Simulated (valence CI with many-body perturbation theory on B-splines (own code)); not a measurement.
## Energy levels of Db55+

Method: relativistic CI+MBPT: four valence electrons over a frozen Dirac-Fock core [Kr] 4d10, a basis of 8 s, 8 p, 9 d, 9 f, 6 g, 3 h, 2 i functions for each j, with the one-electron correlation potential Σ1 (screened to all orders), the two-electron term Σ2, the three-electron term Σ3, Breit, model QED; selected single and double excitations, second order for the rest, scaled by the run's own slope (own B-spline code, finite nucleus).

No measured spectrum was set against this ion. As an estimate, large intervals hold to a few tenths of a per cent, small ones and those within an open d or f shell to about a per cent. Core correlation moves these levels by up to 14000 cm⁻¹, and in measured spectra 5 to 20 % of such shifts remained as error; rates that hang on mixing are uncertain with them. Only levels of the ground parity were solved; by the run's estimate the other parity begins above the list, which can be wrong where configurations are misplaced. The start configuration was taken from a lighter ion of the sequence.

Levels 46 to 64 of 64, with energies above the lowest level, (4f5/2^4) J=4. "Leading %" is the weight of the configuration and term that name the level; weights of strongly mixed levels are sums over their largest components and can fall short. In the jj column 3d3/2^4 stands for four electrons in 3d with j = 3/2. Lifetimes count E1, E2, E3, M1 and M2 decay at the calculated energies, and are blank where another channel may lead or the interval is too uncertain; long ones can be off by a factor of two.

```
No.  Configuration  Term  J  E (cm⁻¹)  Leading %              Leading jj  Lifetime  Second component
 46            4f⁴    ⁵D  2    610040         50  4f5/2^2 4f7/2^2 (94 %)   2.52 μs       18 % 4f⁴ ¹D
 47            4f⁴    ³H  5    610370         34  4f5/2^2 4f7/2^2 (90 %)                 18 % 4f⁴ ³G
 48            4f⁴    ³G  4    614330         52  4f5/2^2 4f7/2^2 (97 %)   5.84 μs       24 % 4f⁴ ³H
 49            4f⁴    ³F  3    616340         43  4f5/2^2 4f7/2^2 (92 %)   4.51 μs       37 % 4f⁴ ³G
 50            4f⁴    ⁵D  3    618500         31  4f5/2^2 4f7/2^2 (94 %)   6.89 μs       22 % 4f⁴ ³G
 51            4f⁴    ¹L  8    623570         53  4f5/2^2 4f7/2^2 (99 %)   20.2 μs       44 % 4f⁴ ³K
 52            4f⁴    ⁵D  0    632380         57  4f5/2^2 4f7/2^2 (96 %)   1.53 μs       27 % 4f⁴ ¹S
 53            4f⁴    ³K  7    635950         56  4f5/2^2 4f7/2^2 (99 %)                 41 % 4f⁴ ³I
 54            4f⁴    ³H  5    660860         43  4f5/2^2 4f7/2^2 (92 %)                 20 % 4f⁴ ³I
 55            4f⁴    ³G  3    664750         35  4f5/2^2 4f7/2^2 (94 %)                 26 % 4f⁴ ³F
 56            4f⁴    ¹I  6    665630         47  4f5/2^2 4f7/2^2 (95 %)   20.8 μs       30 % 4f⁴ ³I
 57            4f⁴    ³G  4    673630         32  4f5/2^2 4f7/2^2 (94 %)   6.39 μs       26 % 4f⁴ ³F
 58            4f⁴    ³P  2    678190         35  4f5/2^2 4f7/2^2 (92 %)                 26 % 4f⁴ ³F
 59            4f⁴    ³P  1    691230         47  4f5/2^2 4f7/2^2 (93 %)   2.93 μs       38 % 4f⁴ ³D
 60            4f⁴    ³K  7    711480         46    4f5/2 4f7/2^3 (97 %)   1.30 μs       41 % 4f⁴ ⁵I
 61            4f⁴    ³H  4    721900         37  4f5/2^2 4f7/2^2 (80 %)   2.81 μs       21 % 4f⁴ ¹G
 62            4f⁴    ⁵I  8    728720         46    4f5/2 4f7/2^3 (94 %)   1.84 μs       24 % 4f⁴ ¹L
 63            4f⁴    ³F  2    736120         49  4f5/2^2 4f7/2^2 (78 %)   2.11 μs       29 % 4f⁴ ³P
 64            4f⁴    ³H  6    748300         61  4f5/2^2 4f7/2^2 (72 %)                 14 % 4f⁴ ⁵G
```

Where two levels of one J and parity lie close, their mixing, g and order are uncertain.

Run time: the run behind this took 3.5 min of wall time on one thread of Intel Xeon at 2.3 GHz. The host was shared with other jobs.
